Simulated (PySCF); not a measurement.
Ga2(mu-Cl)2(Me)4 (C4H12Cl2Ga2), SMILES [CH3][Ga]([Cl])[CH3].[CH3][Ga]([Cl])[CH3] (of the two monomers; the molecule is their bridged dimer), neutral, multiplicity 1.

Coordinates come from a PBE0-D3(BJ)/def2-SVP optimisation. The isomer is the one that the SMILES or the coordinates give; other isomers of the formula were not compared.

Computed with PySCF with PBE/def2-SVP.

Symmetry labels are those of the subgroup C2v that the program uses (full group C2v).

**Question.** List the valence orbital energies around the gap with their symmetry. (Estimate from the structure and the level; the computed values follow.)

**Answer.** 
| orbital | symmetry | energy (eV) |
|---|---|---|
| HOMO−7 | A2 | -8.52 |
| HOMO−6 | A1 | -8.02 |
| HOMO−5 | A1 | -7.91 |
| HOMO−4 | B2 | -7.76 |
| HOMO−3 | B2 | -7.43 |
| HOMO−2 | B1 | -7.20 |
| HOMO−1 | B1 | -6.77 |
| HOMO | A1 | -6.34 |
| LUMO | B2 | -0.47 |
| LUMO+1 | A1 | -0.10 |
| LUMO+2 | B1 | 0.02 |
| LUMO+3 | B1 | 0.58 |
